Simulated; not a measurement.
Reaction (ligand exchange at the Sb–C bond): `S=[CH][SbH2]` + `CNC` → `C[N](C)[SbH2]` + `C=S`

Gas-phase electronic energies from the program, PBE0-D4/def2-TZVP geometries. CBS: MP2 limit from def2 TZ/QZ plus the TZ coupled-cluster correction, frozen cores. This one scheme is used for every species. DFT in def2-TZVPP. B3LYP here is the variant with VWN-RPA as its local correlation; programs differ in this. Elements past krypton have def2 core potentials. For Sb outer-core shells are correlated without core-valence functions, which leaves a few kJ/mol of doubt a bond.

Problem. Is it downhill or uphill in electronic energy at CCSD(T)/CBS, and by how much? (Estimate.)

Solution. The calculation gave: Uphill: ΔE = +12.0 kJ/mol.

Problem. What do these levels give: B3LYP-D4, ωB97X-V, ωB97M-V, r2SCAN0, BHLYP, CAM-B3LYP? (Estimate.)

Solution. The calculation gave: B3LYP-D4 16.3, ωB97X-V 14.9, ωB97M-V 15.8, r2SCAN0 22.5, BHLYP 20.8, CAM-B3LYP 18.9 kJ/mol.

Problem. What do rigid-rotor, harmonic-oscillator terms from PBE0-D4/def2-TZVP frequencies (298.15 K, 1 bar) make of the CCSD(T)/CBS value? (Best estimate.)

Solution. The calculation gave: ΔZPE = -5.1 kJ/mol, ΔH = +7.6 kJ/mol, ΔS = -14 J/(mol·K), ΔG = +11.6 kJ/mol.

Largest T1 diagnostic among the species: 0.017.

At CCSD(T), def2-SVP lies +3.9 kJ/mol from the extrapolated value and def2-TZVPP +0.8 kJ/mol. Leaving LDA and LC-ωPBE aside and taking each functional with its dispersion term where it has one, the values, not all of them listed here, spread over 7.4 kJ/mol, from B97M-V to HSE06-D4.

Wall times of runs on species here (4 to 12 atoms): PBE0-D4/def2-TZVPP single point (4 runs), 0.6 to 3.2 s each; B3LYP-D4/def2-TZVPP single point (4 runs), 0.85 to 5 s each; wB97M-V/def2-TZVPP single point (4 runs), 2.6 to 12 s each; PBE0-D4/def2-TZVP vibrational analysis (4 runs), 12 s to 2.8 min each. They ran on 2 to 4 threads of various AMD EPYC and Arm Neoverse processors (where recorded). Some hosts were shared with other jobs. The program was a development build.
